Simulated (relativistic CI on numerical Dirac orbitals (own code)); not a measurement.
**Line list: Forbidden lines, Db XXXIX**

These numbers are calculated, not measured: Dirac-Coulomb-Breit CI, KLI orbitals optimised for each configuration, a model potential for QED, unscaled Slater integrals (own radial code, finite nucleus).

Configuration list (outside the closed core [Kr] 4d10): 4f14 5s2 5p5, 4f14 5s 5p6, 4f14 5s2 5p4 5d, 4f14 5s2 5p4 5f, 4f14 5s 5p5 5d, 4f14 5s2 5p4 5g, 4f14 5s 5p5 5f, 4f13 5s2 5p6, 4f14 5s2 5p3 5d 5f, 4f14 5p6 5d, 4f14 5s2 5p4 6s, 4f14 5s 5p5 5g, 4f14 5s 5p4 5d2. Double excitations out of closed p, d and f shells are left out; levels of such configurations are missing from the list, as are those of other unlisted configurations, and high levels can miss mixing partners.

| λ vac (nm) | Lower | Upper | Type | A (s⁻¹) | gf | Branching (%) |
| --- | --- | --- | --- | --- | --- | --- |
| 2.9160 | 4f14 5s2 5p4 5d 2F_7/2 [5] | 4f14 5s 5p4 5d2 2G_7/2 [177] | E2 | 4.79e+08 | 4.88e-04 | n/a |
| 2.9384 | 4f14 5s2 5p4 5d 2D_3/2 [6] | 4f14 5s 5p4 5d2 4P_1/2 [179] | E2 | 6.68e+08 | 1.73e-04 | n/a |
| 3.0136 | 4f14 5s2 5p4 5d 2F_7/2 [8] | 4f14 5s 5p4 5d2 4G_11/2 [186] | E2 | 8.71e+08 | 1.42e-03 | n/a |
| 3.0161 | 4f14 5s2 5p4 5d 4F_9/2 [9] | 4f14 5s 5p4 5d2 4H_13/2 [188] | E2 | 7.53e+08 | 1.44e-03 | n/a |
| 3.1991 | 4f14 5s2 5p4 5d 2F_7/2 [5] | 4f14 5s2 5p4 5g 4H_11/2 [105] | E2 | 3.40e+08 | 6.26e-04 | 9.6 |
| 3.3336 | 4f14 5s2 5p4 5d 4D_5/2 [3] | 4f14 5s2 5p3 5d 5f 2G_7/2 [86] | E2 | 6.07e+08 | 8.09e-04 | n/a |
| 3.3352 | 4f14 5s2 5p4 5d 4D_5/2 [3] | 4f14 5s2 5p3 5d 5f 2G_9/2 [85] | E2 | 7.89e+08 | 1.32e-03 | n/a |
| 3.3512 | 4f14 5s2 5p4 5d 2D_3/2 [6] | 4f14 5s2 5p3 5d 5f 2P_1/2 [93] | E2 | 7.64e+08 | 2.57e-04 | n/a |
| 3.3638 | 4f14 5s2 5p4 5d 2D_3/2 [6] | 4f14 5s2 5p3 5d 5f 2D_3/2 [92] | E2 | 6.72e+08 | 4.56e-04 | n/a |
| 3.4176 | 4f14 5s2 5p4 5d 4F_9/2 [9] | 4f14 5s2 5p3 5d 5f 4H_13/2 [112] | E2 | 5.99e+08 | 1.47e-03 | n/a |
| 7.1292 | 4f14 5s2 5p4 5d 4F_9/2 [9] | 4f14 5s2 5p4 5d 2F_7/2 [27] | M1 | 1.33e+07 | 8.13e-05 | 38.3 |
| 7.3201 | 4f14 5s2 5p4 5d 2F_7/2 [8] | 4f14 5s2 5p4 5d 2F_5/2 [24] | M1 | 2.49e+07 | 1.20e-04 | 34.8 |
| 7.3442 | 4f14 5s2 5p4 5d 4F_9/2 [9] | 4f14 5s2 5p4 5d 2G_9/2 [25] | M1 | 1.59e+07 | 1.28e-04 | 49.8 |
| 7.4198 | 4f14 5s2 5p5 2P°_3/2 [1] | 4f14 5s2 5p5 2P°_1/2 [7] | M1 | 3.86e+07 | 6.37e-05 | 68.8 |
| 7.4275 | 4f14 5s2 5p4 5d 2F_7/2 [5] | 4f14 5s2 5p4 5d 2G_7/2 [18] | E2 | 6.21e+06 | 4.11e-05 | 19.5 |
| 7.4275 | 4f14 5s2 5p4 5d 2F_7/2 [5] | 4f14 5s2 5p4 5d 2G_7/2 [18] | M1 | 1.64e+07 | 1.08e-04 | 51.4 |
| 7.5163 | 4f14 5s2 5p4 5d 2F_7/2 [8] | 4f14 5s2 5p4 5d 4D_7/2 [22] | M1 | 1.16e+07 | 7.87e-05 | 24.2 |
| 7.5586 | 4f14 5s2 5p4 5d 4F_9/2 [9] | 4f14 5s2 5p4 5d 4D_7/2 [22] | M1 | 1.57e+07 | 1.07e-04 | 32.6 |
| 7.8503 | 4f14 5s2 5p4 5d 2D_5/2 [11] | 4f14 5s2 5p4 5d 2F_5/2 [24] | M1 | 1.34e+07 | 7.40e-05 | 18.7 |
| 8.5459 | 4f14 5s2 5p4 5d 2D_5/2 [13] | 4f14 5s2 5p4 5d 4D_7/2 [22] | M1 | 9.94e+06 | 8.71e-05 | 20.7 |

Terms are leading LS components. Brackets give the number of a level in order of energy, since labels repeat. The list gives strong lines, with weight on those to low levels, among the lowest 200 of 748 levels, so that lines to higher ones, which can be the strongest, are missing. Levels whose partners in the same complex of configurations lie outside the list can be far off, and so can their lines. Rates are taken at the computed energies, electric ones in the length gauge.

At this charge energies of transitions that change n are usually good to better than 1 %, and those within a shell (Δn = 0) to a few per cent.

LS names give the leading component of a level, which can be under half, so a name can repeat, a term be missing and a line seem to break the LS rules.

The run behind this took 1.2 s on one thread of Arm Neoverse V1. The host was shared with other jobs, which can slow a run.
